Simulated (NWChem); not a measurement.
System: C4H4F2O; SMILES FC(F)[C@@H]1C=CO1

NWChem input:

```
start job
memory heap 200 mb stack 900 mb global 1100 mb
geometry units angstroms noautoz
  F     -1.143152    -1.680817     0.036954
  C     -0.035864    -0.962364     0.306622
  F      1.038683    -1.700919    -0.048070
  C     -0.031261     0.311695    -0.501231
  C      1.028652     1.328478    -0.178509
  C      0.017190     2.089451     0.267199
  O     -1.025918     1.234825     0.011463
  H      0.004353    -0.756823     1.390301
  H     -0.216025     0.083106    -1.563694
  H      2.107907     1.392110    -0.275036
  H     -0.159464     3.072846     0.708719
end
basis spherical
  * library def2-svp
end
dft
  xc m06-2x
  iterations 150
  mulliken
end
task dft energy
```

Parts of the log:

```
             Northwest Computational Chemistry Package (NWChem) 7.3.0
             --------------------------------------------------------

 C1  symmetry detected

                             Geometry "geometry" -> ""
                             -------------------------

 Output coordinates in angstroms (scale by  1.889725989 to convert to a.u.)

  No.       Tag          Charge          X              Y              Z
 ---- ---------------- ---------- -------------- -------------- --------------
    1 F                    9.0000    -1.09372966    -1.69184669    -0.02961736
    2 C                    6.0000    -0.01520552    -0.96004961     0.31132394
    3 F                    9.0000     1.08915392    -1.68421032     0.02513755
    4 C                    6.0000     0.02483794     0.31570211    -0.49287010
    5 C                    6.0000     1.04889296     1.34509221    -0.10161562
    6 C                    6.0000     0.00137578     2.09226982     0.27946743
    7 O                    8.0000    -1.01226143     1.22509144    -0.04364562
    8 H                    1.0000    -0.04702135    -0.75635053     1.39562977
    9 H                    1.0000    -0.08864903     0.08708581    -1.56528494
   10 H                    1.0000     2.13121394     1.42255635    -0.12879001
   11 H                    1.0000    -0.21567725     3.07240272     0.71009461

 Effective nuclear repulsion energy (a.u.)     310.4260390865

                                 NWChem DFT Module
                                 -----------------

 Summary of "ao basis" -> "ao basis" (spherical)
 ------------------------------------------------------------------------------
       Tag                 Description            Shells   Functions and Types
 ---------------- ------------------------------  ------  ---------------------
 F                          def2-svp                 6       14   3s2p1d
 C                          def2-svp                 6       14   3s2p1d
 O                          def2-svp                 6       14   3s2p1d
 H                          def2-svp                 3        5   2s1p

            General Information
            -------------------
          SCF calculation type: DFT
          Wavefunction type:  closed shell.
          No. of atoms     :    11
          No. of electrons :    54
           Alpha electrons :    27
            Beta electrons :    27
          Charge           :     0
          Spin multiplicity:     1
          Use of symmetry is: off; symmetry adaption is: off
          Maximum number of iterations: 150
          AO basis - number of functions:   118
                     number of shells:    54
          Convergence on energy requested:  1.00D-06
          Convergence on density requested:  1.00D-05
          Convergence on gradient requested:  5.00D-04

              XC Information
              --------------
                       M06-2X Method XC Functional
                     Hartree-Fock (Exact) Exchange  0.540
                        M06-2X Exchange Functional  1.000
                      M06-2X Correlation Potential  1.000

             Grid Information
             ----------------
          Grid used for XC integration:  medium
          Radial quadrature: Mura-Knowles
          Angular quadrature: Lebedev.
          Tag              B.-S. Rad. Rad. Pts. Rad. Cut. Ang. Pts.
          ---              ---------- --------- --------- ---------
          F                   0.50       49          12.0       434
          C                   0.70       49          11.0       434
          O                   0.60       49           9.0       434
          H                   0.35       45          11.0       434
          Grid pruning is: on
          Number of quadrature shells:   523
          Spatial weights used:  Erf1

      Superposition of Atomic Density Guess
      -------------------------------------

 Sum of atomic energies:        -425.77253476

      Non-variational initial energy
      ------------------------------

 Total energy =    -429.333696
 1-e energy   =   -1202.482255
 2-e energy   =     462.722520
 HOMO         =      -0.266038
 LUMO         =       0.040653

     ---------------------------------------------
      Total Density - Mulliken Population Analysis
     ---------------------------------------------

    Atom       Charge   Shell Charges
 -----------   ------   -------------------------------------------------------
    1 F    9     9.42   1.99  1.14  0.77  3.46  2.06  0.00
    2 C    6     5.02   1.99  0.89  0.14  1.47  0.43  0.10
    3 F    9     9.42   1.99  1.14  0.77  3.45  2.06  0.00
    4 C    6     5.86   1.99  0.95  0.26  1.79  0.81  0.06
    5 C    6     6.30   1.99  0.98  0.36  2.06  0.87  0.03
    6 C    6     5.66   1.99  0.94  0.31  1.73  0.62  0.07
    7 O    8     8.57   1.99  1.11  0.70  2.93  1.82  0.01
    8 H    1     1.02   0.73  0.27  0.02
    9 H    1     0.92   0.68  0.21  0.02
   10 H    1     0.90   0.66  0.21  0.03
   11 H    1     0.92   0.67  0.23  0.02

   convergence    iter        energy       DeltaE   RMS-Dens  Diis-err
 ---------------- ----- ----------------- --------- --------- ---------
 d= 0,ls=0.0,diis     1   -429.0375669653 -7.39D+02  1.12D-02  1.15D+00
 d= 0,ls=0.0,diis     2   -429.0652810442 -2.77D-02  5.25D-03  1.22D+00
 d= 0,ls=0.0,diis     3   -429.1737783618 -1.08D-01  8.90D-04  1.75D-02
 d= 0,ls=0.0,diis     4   -429.1749769116 -1.20D-03  4.47D-04  4.05D-03
 d= 0,ls=0.0,diis     5   -429.1753350484 -3.58D-04  1.53D-04  6.64D-04
  Resetting Diis
 d= 0,ls=0.0,diis     6   -429.1754067668 -7.17D-05  3.06D-05  1.63D-05
 d= 0,ls=0.0,diis     7   -429.1754086817 -1.91D-06  1.05D-05  5.32D-07
 d= 0,ls=0.0,diis     8   -429.1754087083 -2.66D-08  4.20D-06  4.16D-07

         Total DFT energy =     -429.175408708328
      One electron energy =    -1205.519157356578
           Coulomb energy =      518.437489259732
    Exchange-Corr. energy =      -52.519779698021
 Nuclear repulsion energy =      310.426039086538

 Numeric. integr. density =       54.000005550813

                       DFT Final Molecular Orbital Analysis
                       ------------------------------------

 Vector   25  Occ=2.000000D+00  E=-4.247784D-01
              MO Center=  3.7D-02,  9.7D-01, -2.5D-01, r^2= 2.5D+00
   Bfn.  Coefficient  Atom+Function         Bfn.  Coefficient  Atom+Function
  ----- ------------  ---------------      ----- ------------  ---------------
    88     -0.284601   7 O  px               46      0.259989   4 C  px
    61     -0.251936   5 C  py               91     -0.211550   7 O  px
   104     -0.204120   9 H  s                75      0.200420   6 C  py
    47      0.182426   4 C  py               60     -0.173243   5 C  px
    48      0.167096   4 C  pz              109     -0.153795  10 H  s

 Vector   26  Occ=2.000000D+00  E=-4.026903D-01
              MO Center= -1.5D-01, -1.7D-01,  1.9D-02, r^2= 3.0D+00
   Bfn.  Coefficient  Atom+Function         Bfn.  Coefficient  Atom+Function
  ----- ------------  ---------------      ----- ------------  ---------------
    20      0.264702   2 C  pz               47      0.242018   4 C  py
     6      0.218843   1 F  pz               48     -0.214873   4 C  pz
    90      0.214874   7 O  pz               99      0.211663   8 H  s
    34      0.204340   3 F  pz               19     -0.198620   2 C  py
    76      0.164693   6 C  pz                9     -0.160208   1 F  pz

 Vector   27  Occ=2.000000D+00  E=-3.090100D-01
              MO Center=  2.9D-01,  1.5D+00,  6.7D-03, r^2= 1.9D+00
   Bfn.  Coefficient  Atom+Function         Bfn.  Coefficient  Atom+Function
  ----- ------------  ---------------      ----- ------------  ---------------
    62      0.384604   5 C  pz               90     -0.326771   7 O  pz
    65      0.304916   5 C  pz               76      0.278142   6 C  pz
    93     -0.272007   7 O  pz               79      0.174717   6 C  pz
    61     -0.165640   5 C  py               64     -0.144708   5 C  py
    89      0.138246   7 O  py               92      0.127881   7 O  py

 Vector   28  Occ=0.000000D+00  E= 3.952780D-02
              MO Center=  3.4D-01,  1.6D+00,  5.6D-02, r^2= 2.5D+00
   Bfn.  Coefficient  Atom+Function         Bfn.  Coefficient  Atom+Function
  ----- ------------  ---------------      ----- ------------  ---------------
    79      0.612281   6 C  pz               65     -0.520753   5 C  pz
    76      0.415399   6 C  pz              105     -0.335132   9 H  s
    62     -0.330973   5 C  pz               78     -0.280250   6 C  py
    64      0.278033   5 C  py               45      0.259484   4 C  s
    93     -0.196378   7 O  pz               75     -0.177885   6 C  py

 Vector   29  Occ=0.000000D+00  E= 1.117888D-01
              MO Center= -6.3D-02,  3.9D-01, -2.0D-01, r^2= 3.8D+00
   Bfn.  Coefficient  Atom+Function         Bfn.  Coefficient  Atom+Function
  ----- ------------  ---------------      ----- ------------  ---------------
    87      0.850476   7 O  s                45      0.744229   4 C  s
    59     -0.737466   5 C  s               105     -0.704278   9 H  s
    49      0.594652   4 C  px               77      0.503437   6 C  px
   100      0.477933   8 H  s                17     -0.435466   2 C  s
    50     -0.389566   4 C  py               91      0.326264   7 O  px

 Vector   30  Occ=0.000000D+00  E= 1.270122D-01
              MO Center=  2.5D-01,  4.9D-01,  4.3D-01, r^2= 6.9D+00
   Bfn.  Coefficient  Atom+Function         Bfn.  Coefficient  Atom+Function
  ----- ------------  ---------------      ----- ------------  ---------------
   100      1.378647   8 H  s                17     -1.016744   2 C  s
   105     -0.985509   9 H  s                59      0.921556   5 C  s
   115     -0.818607  11 H  s               110     -0.787712  10 H  s
    73      0.737256   6 C  s                45      0.575202   4 C  s
    23     -0.521811   2 C  pz               49     -0.372551   4 C  px

[...]
```

Level: M06-2X/def2-SVP. The geometry was optimised at PBE0/def2-SVP.
